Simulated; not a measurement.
CH$_{8}$GeO$_{2}$Si (`[CH3][Ge]([OH])([OH])[SiH3]`). Charge 0, multiplicity 1. Geometry: relaxed with PBE0-D4/def2-TZVP. It is one conformer, not always the lowest.

```xyz
13

C    -0.185    0.963    1.643
Ge   -0.045    0.343   -0.190
O    -1.572    0.910   -0.928
O     1.314    1.134   -1.042
Si    0.321   -1.984   -0.589
H    -1.008    0.457    2.149
H     0.742    0.767    2.183
H    -0.383    2.036    1.645
H    -1.626    0.705   -1.865
H     1.275    2.092   -0.984
H     0.205   -2.260   -2.045
H     1.670   -2.387   -0.113
H    -0.707   -2.777    0.136
```

(1) What is the dipole moment at PBE/def2-TZVPP? (Estimate.)

(2) And with r2SCAN, B3LYP, ωB97M-V? (Best estimate.)

(3) Give the Mulliken charges with PBE, B3LYP, r2SCAN in def2-TZVPP. (An estimate is asked.)

Results:

(1) The program gave: 0.57 D, with components (-0.04, 0.23, 0.52) D in this frame, pointing from negative to positive charge.

(2) The program gave: r2SCAN 0.57 D, B3LYP 0.57 D, ωB97M-V 0.56 D.

(3) Computed: 
```json
{"atom": "C1", "PBE": "-0.36", "B3LYP": "-0.38", "r2SCAN": "-0.28"}
{"atom": "Ge2", "PBE": "0.57", "B3LYP": "0.63", "r2SCAN": "0.61"}
{"atom": "O3", "PBE": "-0.40", "B3LYP": "-0.44", "r2SCAN": "-0.45"}
{"atom": "O4", "PBE": "-0.40", "B3LYP": "-0.44", "r2SCAN": "-0.46"}
{"atom": "Si5", "PBE": "0.03", "B3LYP": "0.10", "r2SCAN": "0.12"}
{"atom": "H6", "PBE": "0.11", "B3LYP": "0.11", "r2SCAN": "0.09"}
{"atom": "H7", "PBE": "0.11", "B3LYP": "0.11", "r2SCAN": "0.08"}
{"atom": "H8", "PBE": "0.11", "B3LYP": "0.11", "r2SCAN": "0.08"}
{"atom": "H9", "PBE": "0.17", "B3LYP": "0.17", "r2SCAN": "0.19"}
{"atom": "H10", "PBE": "0.17", "B3LYP": "0.17", "r2SCAN": "0.19"}
{"atom": "H11", "PBE": "-0.04", "B3LYP": "-0.05", "r2SCAN": "-0.05"}
{"atom": "H12", "PBE": "-0.03", "B3LYP": "-0.05", "r2SCAN": "-0.05"}
{"atom": "H13", "PBE": "-0.04", "B3LYP": "-0.05", "r2SCAN": "-0.06"}
```

B3LYP here is the variant with VWN-RPA as its local correlation; programs differ in this.

Wall times of runs on this molecule (13 atoms): PBE0-D4/def2-TZVPP single point, 2.8 s; wB97M-V/def2-TZVPP single point, 3.6 s; PBE0-D4/def2-TZVP relaxation, 54 s. They ran on one NVIDIA H100 GPU, with 2 threads of AMD EPYC 7R13. The hosts and some GPUs were shared, and the program was a development build.
